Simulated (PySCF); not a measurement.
Species: C2H9BN (charge +1).
SMILES: `CB(C)[NH3+]`

Theory: EOM-IP-CCSD/aug-cc-pVDZ in PySCF, restricted Hartree–Fock reference, 4 core orbitals frozen, non-relativistic, gas phase, PBE0-D3(BJ)/def2-SVP geometry.

Hartree–Fock orbital energies give these Koopmans values (eV): HOMO 17.99, HOMO-1 18.67, HOMO-2 19.03, HOMO-3 19.40, HOMO-4 19.82, HOMO-5 20.87.

Task: What vertical ionisation energies does EOM-IP-CCSD give?

Result: 
```json
{"leading hole (HF orbital)": "HOMO", "Koopmans (eV)": "17.99", "EOM-IP-CCSD (eV)": "17.01", "change (eV)": "-0.98", "one-hole share": "0.96"}
{"leading hole (HF orbital)": "HOMO-1", "Koopmans (eV)": "18.67", "EOM-IP-CCSD (eV)": "17.76", "change (eV)": "-0.91", "one-hole share": "0.96"}
{"leading hole (HF orbital)": "HOMO-2", "Koopmans (eV)": "19.03", "EOM-IP-CCSD (eV)": "18.30", "change (eV)": "-0.73", "one-hole share": "0.96"}
{"leading hole (HF orbital)": "HOMO-3", "Koopmans (eV)": "19.40", "EOM-IP-CCSD (eV)": "18.59", "change (eV)": "-0.81", "one-hole share": "0.96"}
{"leading hole (HF orbital)": "HOMO-4", "Koopmans (eV)": "19.82", "EOM-IP-CCSD (eV)": "19.13", "change (eV)": "-0.69", "one-hole share": "0.96"}
{"leading hole (HF orbital)": "HOMO-5", "Koopmans (eV)": "20.87", "EOM-IP-CCSD (eV)": "19.88", "change (eV)": "-0.99", "one-hole share": "0.95"}
```

Task: Does the order of the lines follow the orbital energies?

Result: Yes, no two lines change places. The corrections run from -0.99 to -0.69 eV, with a mean of -0.85 eV over the 6 lines; no line lies above its Koopmans value. Koopmans values leave out both the relaxation of the orbitals and the change in correlation energy.

Task: At what kinetic energies would He II light (40.81 eV) eject these electrons?

Result: 23.80 eV (HOMO), 23.05 eV (HOMO-1), 22.51 eV (HOMO-2), 22.22 eV (HOMO-3), 21.68 eV (HOMO-4), 20.93 eV (HOMO-5).

One root was sought for each valence orbital with −ε under 21 eV, eight at most, so deeper holes and satellites are missing; no vibrational structure.

Run time: the PySCF run behind this (13 atoms in its input) needed 5.3 min of wall time on one thread of Arm Neoverse V2, with a peak memory of 3.1 GiB. The host was shared with other jobs.
